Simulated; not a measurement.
Gas-phase electronic energies from the program, PBE0-D4/def2-TZVP geometries. CCSD(T)/CBS adds triple-zeta CCSD(T) − MP2 to the extrapolated MP2 energy (def2 sets, frozen cores). This one scheme is used for every species. DFT in def2-TZVPP. Scalar relativity is left out up to krypton. Each species was taken in one conformer, which may not be the lowest.

`C[S][Zn][SH]` + H₂ → `C[S][ZnH]` + H₂S  (hydrogenolysis of a Zn–S bond)

`C[S][Zn][SH]`:

```xyz
8

C    -1.338   -1.025    0.252
S    -0.629   -0.433   -1.322
Zn    1.160    0.583   -0.668
S     2.972    1.581   -0.031
H    -2.258   -1.549   -0.007
H    -1.586   -0.201    0.919
H    -0.672   -1.724    0.757
H     2.351    2.767    0.100
```

H₂:

Cartesian coordinates in Å:
```
H 0.051 0.285 0.236
H -0.051 -0.285 -0.236
```

`C[S][ZnH]`:

```xyz
7

C     0.178    0.977    0.560
S     1.213   -0.453    0.095
Zn   -0.195   -1.725   -0.956
H    -0.625    0.690    1.237
H    -0.235    1.479   -0.313
H     0.833    1.676    1.081
H    -1.170   -2.643   -1.704
```

H₂S:

```xyz
3

S    -0.250    0.381    0.420
H    -0.157   -0.953    0.314
H     0.407    0.572   -0.734
```

| level | ΔE (kcal/mol) |
| --- | --- |
| ωB97M-V | 17.3 |
| CCSD(T)/def2-SVP | 14.9 |

(1) What does CCSD(T)/CBS give? (An estimate is asked.)

(2) What do rigid-rotor, harmonic-oscillator terms from PBE0-D4/def2-TZVP frequencies (298.15 K, 1 bar) make of the CCSD(T)/CBS value? (An estimate is asked.)

Largest T1 diagnostic among the species: 0.014.

## Answers

(1) The program gave: +19.7 kcal/mol. The listed levels differ from it by -2.4, -4.8 kcal/mol.

(2) The calculation gave: ΔZPE = +1.4 kcal/mol, ΔH = +20.2 kcal/mol, ΔS = 23 J/(mol·K), ΔG = +18.5 kcal/mol.

In def2-TZVPP, CCSD(T) changes the Hartree–Fock value by +1.6 kcal/mol (the triples alone add +0.8 kcal/mol) and MP2 by +3.9 kcal/mol. The D4 term adds +1.2 kcal/mol with B3LYP and +0.7 kcal/mol with PBE0; it sums over pairs of atoms, weighted by their polarisabilities, and B3LYP, whose exchange is more repulsive, gets the larger term.

B3LYP here is the variant with VWN-RPA as its local correlation; programs differ in this.

Wall-clock times of runs on species here (2 to 8 atoms): CCSD(T)/def2-SVP single point (2 runs), 0.1 to 0.15 s each on 2 threads; CCSD(T)/def2-TZVPP single point (2 runs), 0.1 to 0.3 s each on 2 threads; PBE0-D4/def2-TZVPP single point (4 runs), 0.05 to 2.9 s each on 2 to 4 threads; wB97M-V/def2-TZVPP single point (4 runs), 0.15 to 10 s each on 2 to 4 threads; PBE0-D4/def2-TZVP relaxation (4 runs), 0.15 to 59 s each on 2 to 4 threads; PBE0-D4/def2-TZVP vibrational analysis (4 runs), 0.15 to 87 s each on 2 to 4 threads. The processor was Arm Neoverse V2 (where recorded). Some hosts were shared, and the program was a development build.
